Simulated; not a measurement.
## Nudged elastic band run: C₂H₆BO, charge +1

input.yaml

```yaml
crystal:
  periodic: [false, false, false]
  atoms:
    - { symbol: C, position_ang: [-1.255358, 0.640604, -0.43647] }
    - { symbol: C, position_ang: [0.165689, 0.518285, -0.256124] }
    - { symbol: B, position_ang: [0.926576, -0.659788, 0.333129] }
    - { symbol: O, position_ang: [1.346173, -1.038023, 1.512291] }
    - { symbol: H, position_ang: [-1.867433, -0.200085, -0.093132] }
    - { symbol: H, position_ang: [-1.414187, 1.487929, 0.291116] }
    - { symbol: H, position_ang: [-1.571692, 1.06759, -1.399906] }
    - { symbol: H, position_ang: [0.787782, 1.268892, -0.772693] }
    - { symbol: H, position_ang: [1.048868, -1.217502, -0.776192] }
    - { symbol: H, position_ang: [1.833571, -1.867903, 1.59798] }
total_charge: 1
basis:
  gaussian: { orbitals: def2-SVPD }
hamiltonian:
  xc: pbe0
  dispersion: d4
neb:
  order_check: false
  images: 7
  f_tol: 0.03
  max_iterations: 60
  initial_path: idpp
  final_atoms:
    - { symbol: C, position_ang: [-1.19278825, 0.84318494, -0.05808396] }
    - { symbol: C, position_ang: [0.11550223, 0.57633836, -0.44594624] }
    - { symbol: B, position_ang: [1.08452605, -0.42814296, 0.33079892] }
    - { symbol: O, position_ang: [0.65139721, -1.68006096, 0.42116639] }
    - { symbol: H, position_ang: [-1.61084193, 0.38146334, 0.84312703] }
    - { symbol: H, position_ang: [-1.79593398, 1.59861157, -0.57360173] }
    - { symbol: H, position_ang: [-1.03394355, -0.10899614, -0.85312872] }
    - { symbol: H, position_ang: [0.47303482, 1.10279054, -1.34299396] }
    - { symbol: H, position_ang: [2.09879658, 0.02667171, 0.78833666] }
    - { symbol: H, position_ang: [1.21023981, -2.31186139, 0.89032461] }
```

Run as:

```bash
$ dft run input.yaml --threads 2 --pin off --max-ram 3072MiB --backend cpu --events-out ev --progress --plain --runs-dir out
```

Output, in part (warnings, iteration lines, the closing report on the highest movable image, with atoms numbered from 0):

```
NEB end point (image 0): max|allowed force component| = 1.500e-2 eV/Å (the criterion of neb.relax_end_points is 1.000e-2)
NEB end point (image 8): max|allowed force component| = 1.079e-2 eV/Å (the criterion of neb.relax_end_points is 1.000e-2)
NEB iter   1: max|band force component| = 3.343e0 eV/Å  barrier→ = 1.2731 eV  barrier← = 1.3387 eV  Δτ_max = 0.1985 Å  (250 SCF iters)
NEB iter   2: max|band force component| = 1.856e0 eV/Å  barrier→ = 0.4447 eV  barrier← = 0.5103 eV  Δτ_max = 0.2000 Å  (239 SCF iters)
NEB iter   3: max|band force component| = 1.066e0 eV/Å  barrier→ = 0.2755 eV  barrier← = 0.3411 eV  Δτ_max = 0.1617 Å  (228 SCF iters)
NEB iter   4: max|band force component| = 4.619e-1 eV/Å  barrier→ = 0.1949 eV  barrier← = 0.2605 eV  CI = image 4  Δτ_max = 0.1205 Å  (217 SCF iters)
NEB iter   5: max|band force component| = 4.190e-1 eV/Å  barrier→ = 0.1642 eV  barrier← = 0.2299 eV  CI = image 4  Δτ_max = 0.1627 Å  (215 SCF iters)
NEB iter   6: max|band force component| = 4.573e-1 eV/Å  barrier→ = 0.1559 eV  barrier← = 0.2215 eV  CI = image 4  Δτ_max = 0.0814 Å  (217 SCF iters)
NEB iter   7: max|band force component| = 1.612e0 eV/Å  barrier→ = 0.1463 eV  barrier← = 0.2119 eV  CI = image 4  Δτ_max = 0.0407 Å  (214 SCF iters)
NEB iter   8: max|band force component| = 4.333e-1 eV/Å  barrier→ = 0.1379 eV  barrier← = 0.2035 eV  CI = image 4  Δτ_max = 0.0811 Å  (217 SCF iters)
NEB iter   9: max|band force component| = 2.257e-1 eV/Å  barrier→ = 0.1244 eV  barrier← = 0.1900 eV  CI = image 4  Δτ_max = 0.0811 Å  (213 SCF iters)
NEB iter  10: max|band force component| = 2.823e-1 eV/Å  barrier→ = 0.1118 eV  barrier← = 0.1774 eV  CI = image 4  Δτ_max = 0.0406 Å  (210 SCF iters)
NEB iter  11: max|band force component| = 1.416e-1 eV/Å  barrier→ = 0.1061 eV  barrier← = 0.1718 eV  CI = image 4  Δτ_max = 0.0405 Å  (215 SCF iters)
NEB iter  12: max|band force component| = 2.366e-1 eV/Å  barrier→ = 0.1001 eV  barrier← = 0.1657 eV  CI = image 4  Δτ_max = 0.0203 Å  (215 SCF iters)
NEB iter  13: max|band force component| = 9.850e-2 eV/Å  barrier→ = 0.0969 eV  barrier← = 0.1625 eV  CI = image 4  Δτ_max = 0.0405 Å  (217 SCF iters)
NEB iter  14: max|band force component| = 8.500e-2 eV/Å  barrier→ = 0.0903 eV  barrier← = 0.1560 eV  CI = image 4  Δτ_max = 0.0405 Å  (218 SCF iters)
NEB iter  15: max|band force component| = 1.485e-1 eV/Å  barrier→ = 0.0836 eV  barrier← = 0.1492 eV  CI = image 4  Δτ_max = 0.0203 Å  (217 SCF iters)
NEB iter  16: max|band force component| = 2.407e-1 eV/Å  barrier→ = 0.0803 eV  barrier← = 0.1459 eV  CI = image 4  Δτ_max = 0.0101 Å  (215 SCF iters)
NEB iter  17: max|band force component| = 8.303e-2 eV/Å  barrier→ = 0.0788 eV  barrier← = 0.1444 eV  CI = image 4  Δτ_max = 0.0203 Å  (222 SCF iters)
NEB iter  18: max|band force component| = 8.267e-2 eV/Å  barrier→ = 0.0759 eV  barrier← = 0.1415 eV  CI = image 4  Δτ_max = 0.0405 Å  (219 SCF iters)
NEB iter  19: max|band force component| = 9.460e-2 eV/Å  barrier→ = 0.0700 eV  barrier← = 0.1356 eV  CI = image 4  Δτ_max = 0.0203 Å  (218 SCF iters)
NEB iter  20: max|band force component| = 2.439e-1 eV/Å  barrier→ = 0.0674 eV  barrier← = 0.1330 eV  CI = image 4  Δτ_max = 0.0101 Å  (216 SCF iters)
NEB iter  21: max|band force component| = 7.827e-2 eV/Å  barrier→ = 0.0658 eV  barrier← = 0.1314 eV  CI = image 4  Δτ_max = 0.0203 Å  (219 SCF iters)
NEB iter  22: max|band force component| = 7.443e-1 eV/Å  barrier→ = 0.0645 eV  barrier← = 0.1301 eV  CI = image 5  Δτ_max = 0.0405 Å  (219 SCF iters)
NEB iter  23: max|band force component| = 3.378e-1 eV/Å  barrier→ = 0.0655 eV  barrier← = 0.1311 eV  CI = image 5  Δτ_max = 0.0810 Å  (214 SCF iters)
NEB iter  24: max|band force component| = 7.765e-1 eV/Å  barrier→ = 0.0677 eV  barrier← = 0.1333 eV  CI = image 4  Δτ_max = 0.0377 Å  (211 SCF iters)
NEB iter  25: max|band force component| = 3.320e-1 eV/Å  barrier→ = 0.0666 eV  barrier← = 0.1322 eV  CI = image 5  Δτ_max = 0.0491 Å  (218 SCF iters)
NEB iter  26: max|band force component| = 6.450e-2 eV/Å  barrier→ = 0.0660 eV  barrier← = 0.1316 eV  CI = image 5  Δτ_max = 0.0350 Å  (216 SCF iters)
NEB iter  27: max|band force component| = 1.354e-1 eV/Å  barrier→ = 0.0663 eV  barrier← = 0.1319 eV  CI = image 5  Δτ_max = 0.0176 Å  (215 SCF iters)
NEB iter  28: max|band force component| = 1.178e-1 eV/Å  barrier→ = 0.0663 eV  barrier← = 0.1319 eV  CI = image 5  Δτ_max = 0.0175 Å  (217 SCF iters)
NEB iter  29: max|band force component| = 3.812e-2 eV/Å  barrier→ = 0.0663 eV  barrier← = 0.1319 eV  CI = image 5  Δτ_max = 0.0349 Å  (212 SCF iters)
NEB iter  30: max|band force component| = 4.299e-2 eV/Å  barrier→ = 0.0663 eV  barrier← = 0.1319 eV  CI = image 5  Δτ_max = 0.0175 Å  (206 SCF iters)
NEB iter  31: max|band force component| = 1.828e-1 eV/Å  barrier→ = 0.0663 eV  barrier← = 0.1319 eV  CI = image 5  Δτ_max = 0.0088 Å  (205 SCF iters)
NEB iter  32: max|band force component| = 1.127e-1 eV/Å  barrier→ = 0.0663 eV  barrier← = 0.1319 eV  CI = image 5  Δτ_max = 0.0088 Å  (174 SCF iters)
NEB iter  33: max|band force component| = 4.577e-2 eV/Å  barrier→ = 0.0663 eV  barrier← = 0.1319 eV  CI = image 5  Δτ_max = 0.0175 Å  (184 SCF iters)
NEB iter  34: max|band force component| = 3.486e-2 eV/Å  barrier→ = 0.0663 eV  barrier← = 0.1319 eV  CI = image 5  Δτ_max = 0.0175 Å  (179 SCF iters)
NEB iter  35: max|band force component| = 3.479e-2 eV/Å  barrier→ = 0.0663 eV  barrier← = 0.1319 eV  CI = image 5  Δτ_max = 0.0175 Å  (166 SCF iters)
NEB iter  36: max|band force component| = 5.454e-2 eV/Å  barrier→ = 0.0663 eV  barrier← = 0.1319 eV  CI = image 5  Δτ_max = 0.0088 Å  (176 SCF iters)
NEB iter  37: max|band force component| = 6.107e-2 eV/Å  barrier→ = 0.0663 eV  barrier← = 0.1319 eV  CI = image 5  Δτ_max = 0.0044 Å  (185 SCF iters)
NEB iter  38: max|band force component| = 4.225e-2 eV/Å  barrier→ = 0.0663 eV  barrier← = 0.1319 eV  CI = image 5  Δτ_max = 0.0087 Å  (190 SCF iters)
NEB iter  39: max|band force component| = 4.459e-2 eV/Å  barrier→ = 0.0663 eV  barrier← = 0.1319 eV  CI = image 5  Δτ_max = 0.0087 Å  (178 SCF iters)
NEB iter  40: max|band force component| = 5.799e-2 eV/Å  barrier→ = 0.0663 eV  barrier← = 0.1319 eV  CI = image 5  Δτ_max = 0.0044 Å  (167 SCF iters)
NEB iter  41: max|band force component| = 5.081e-2 eV/Å  barrier→ = 0.0663 eV  barrier← = 0.1319 eV  CI = image 5  Δτ_max = 0.0087 Å  (174 SCF iters)
NEB iter  42: max|band force component| = 4.993e-2 eV/Å  barrier→ = 0.0663 eV  barrier← = 0.1319 eV  CI = image 5  Δτ_max = 0.0175 Å  (163 SCF iters)
NEB iter  43: max|band force component| = 5.012e-2 eV/Å  barrier→ = 0.0663 eV  barrier← = 0.1319 eV  CI = image 5  Δτ_max = 0.0349 Å  (165 SCF iters)
NEB iter  44: max|band force component| = 4.733e-2 eV/Å  barrier→ = 0.0663 eV  barrier← = 0.1319 eV  CI = image 5  Δτ_max = 0.0349 Å  (181 SCF iters)
NEB iter  45: max|band force component| = 3.817e-2 eV/Å  barrier→ = 0.0663 eV  barrier← = 0.1319 eV  CI = image 5  Δτ_max = 0.0349 Å  (180 SCF iters)
NEB iter  46: max|band force component| = 6.042e-2 eV/Å  barrier→ = 0.0663 eV  barrier← = 0.1319 eV  CI = image 5  Δτ_max = 0.0128 Å  (178 SCF iters)
NEB iter  47: max|band force component| = 2.272e-2 eV/Å  barrier→ = 0.0663 eV  barrier← = 0.1319 eV  CI = image 5  Δτ_max = 0.0000 Å  (359 SCF iters)
Total energy: -4878.00232332 eV, -179.2632789534 hartree
Atom 0 at    -1.042367     0.916415     0.368379 Å, force     0.000005     0.000020     0.000006 eV/Å
Atom 1 at     0.233520     0.684171    -0.119492 Å, force    -0.000018     0.000004    -0.000007 eV/Å
Atom 2 at     0.873949    -0.796731    -0.294321 Å, force    -0.000006    -0.000009     0.000032 eV/Å
Atom 3 at     0.589062    -1.599622     0.722058 Å, force     0.000019     0.000004    -0.000043 eV/Å
Atom 4 at    -1.677760     0.073929     0.666350 Å, force    -0.000000    -0.000005    -0.000003 eV/Å
Atom 5 at    -1.425325     1.932754     0.515339 Å, force    -0.000001    -0.000003     0.000004 eV/Å
Atom 6 at    -0.858805     0.784105    -0.900705 Å, force     0.000004    -0.000011    -0.000000 eV/Å
Atom 7 at     0.825912     1.569226    -0.393042 Å, force     0.000006    -0.000003    -0.000002 eV/Å
Atom 8 at     1.520914    -1.073789    -1.264517 Å, force    -0.000001     0.000003     0.000001 eV/Å
Atom 9 at     0.960889    -2.490460     0.699950 Å, force    -0.000008     0.000000     0.000012 eV/Å
Dipole moment:    -0.285967     0.442389    -0.265937 e Å
```

It converged. A vibrational analysis at the climbing image gives one clearly imaginary mode, 89i cm⁻¹: a first-order saddle point. Limits of this set-up: the dipole of an ion depends on the origin.

Final band (atoms are numbered from 1 in the order of the input):

```csv
image,path coordinate (Å),energy (kcal/mol),dihedral C1–C2–B3–H9 (°)
0,0.00,0.0,89
1,0.55,0.6,86
2,1.10,0.8,85
3,1.65,0.8,96
4,2.19,1.3,117
5,2.74,1.5,139
6,3.65,0.8,175
7,4.55,-0.7,-149
8,5.45,-1.5,-119
```

Run time: 12 min on 2 threads of Arm Neoverse V1 (shared host), peak memory 0.28 GiB.
